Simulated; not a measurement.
Molecular dynamics, step by step

CH$_{3}$BrF$_{2}$ (SMILES Br.FCF), closed shell, PBE0-D4/def2-SVP. Settings (timestep in fs, temperature in K; T counts 15 degrees of freedom):

```yaml
hamiltonian: {xc: pbe0, dispersion: d4}
md: {n_steps: 80, timestep: 1.0, temperature: 300, ensemble: nve, seed: 316, initial_velocities: maxwell_boltzmann}
```

Start (the SMILES describes the start alone):

```xyz
7
angstrom
Br 0.3219 -0.3215 -3.2874
H -0.0763 -0.0319 -1.9524
F 0.4696 -1.0758 0.6893
C -0.0438 0.0935 1.1222
F -0.6191 0.7221 0.0628
H -0.8185 -0.1085 1.8657
H 0.7662 0.7221 1.4998
```

```
step  time (fs)  potential energy less the start (meV)  kinetic energy (meV)  T (K)
   0       0.00                                    0.0                 193.9    300
   5       5.00                                   53.0                 142.0    220
  10      10.00                                  102.2                  96.4    149
  15      15.00                                  123.6                  76.7    119
  20      20.00                                  115.7                  82.8    128
  25      25.00                                   55.8                 139.2    215
  30      30.00                                   54.4                 140.5    217
  35      35.00                                  141.7                  57.2     89
  40      40.00                                  127.8                  72.0    111
  45      45.00                                  118.8                  79.0    122
  50      50.00                                   64.8                 129.3    200
  55      55.00                                   32.4                 161.3    250
  60      60.00                                  106.5                  91.2    141
  65      65.00                                  112.7                  86.6    134
  70      70.00                                   94.6                 102.9    159
  75      75.00                                   59.7                 134.5    208
  80      80.00                                   68.5                 126.3    195
```

Step 15, positions (Å) and forces (eV/Å):

| atom | x | y | z | Fx | Fy | Fz |
| --- | --- | --- | --- | --- | --- | --- |
| Br1 | 0.325 | -0.328 | -3.303 | 0.226 | -0.586 | -2.092 |
| H2 | 0.198 | 0.042 | -2.007 | -0.258 | 0.583 | 2.149 |
| F3 | 0.450 | -1.046 | 0.665 | 0.367 | -0.630 | 0.071 |
| C4 | -0.039 | 0.085 | 1.150 | 0.103 | 0.758 | 1.107 |
| F5 | -0.634 | 0.721 | 0.128 | -0.339 | 0.362 | -0.111 |
| H6 | -0.773 | -0.116 | 1.980 | 0.229 | -0.015 | -0.712 |
| H7 | 0.779 | 0.742 | 1.562 | -0.327 | -0.472 | -0.412 |

Step 50, positions (Å) and forces (eV/Å):

```json
{"atom": "Br1", "x": "0.335", "y": "-0.341", "z": "-3.335", "Fx": "0.025", "Fy": "-0.030", "Fz": "-0.176"}
{"atom": "H2", "x": "0.306", "y": "-0.013", "z": "-1.959", "Fx": "-0.067", "Fy": "0.026", "Fz": "0.237"}
{"atom": "F3", "x": "0.465", "y": "-1.050", "z": "0.645", "Fx": "-0.283", "Fy": "-0.179", "Fz": "-0.374"}
{"atom": "C4", "x": "-0.047", "y": "0.065", "z": "1.189", "Fx": "0.543", "Fy": "0.323", "Fz": "-0.230"}
{"atom": "F5", "x": "-0.694", "y": "0.803", "z": "0.260", "Fx": "-0.255", "Fy": "-0.454", "Fz": "-0.149"}
{"atom": "H6", "x": "-0.727", "y": "-0.219", "z": "2.003", "Fx": "-0.170", "Fy": "0.111", "Fz": "0.067"}
{"atom": "H7", "x": "0.805", "y": "0.677", "z": "1.491", "Fx": "0.206", "Fy": "0.202", "Fz": "0.626"}
```

Step 75, positions (Å) and forces (eV/Å):

```csv
atom,x,y,z,Fx,Fy,Fz
Br1,0.343,-0.347,-3.352,0.037,-0.010,-0.169
H2,-0.030,-0.277,-1.989,-0.040,0.024,0.253
F3,0.441,-0.996,0.598,0.252,-0.914,-0.104
C4,-0.047,0.057,1.247,0.681,0.575,-0.428
F5,-0.689,0.798,0.334,-0.728,0.311,-0.062
H6,-0.695,-0.261,2.065,-0.504,-0.117,0.133
H7,0.789,0.661,1.608,0.303,0.132,0.377
```

Last step (80):

```json
{"atom": "Br1", "x (Å)": "0.3447", "y (Å)": "-0.3485", "z (Å)": "-3.3546"}
{"atom": "H2", "x (Å)": "-0.0946", "y (Å)": "-0.3393", "z (Å)": "-2.0168"}
{"atom": "F3", "x (Å)": "0.4442", "y (Å)": "-0.9941", "z (Å)": "0.5895"}
{"atom": "C4", "x (Å)": "-0.0461", "y (Å)": "0.0537", "z (Å)": "1.2464"}
{"atom": "F5", "x (Å)": "-0.6946", "y (Å)": "0.8059", "z (Å)": "0.3491"}
{"atom": "H6", "x (Å)": "-0.7228", "y (Å)": "-0.2360", "z (Å)": "2.0971"}
{"atom": "H7", "x (Å)": "0.8082", "y (Å)": "0.6468", "z (Å)": "1.6641"}
```

Hardware: 4 CPU threads of an Arm Neoverse V1, shared host. Wall time about 74 s.
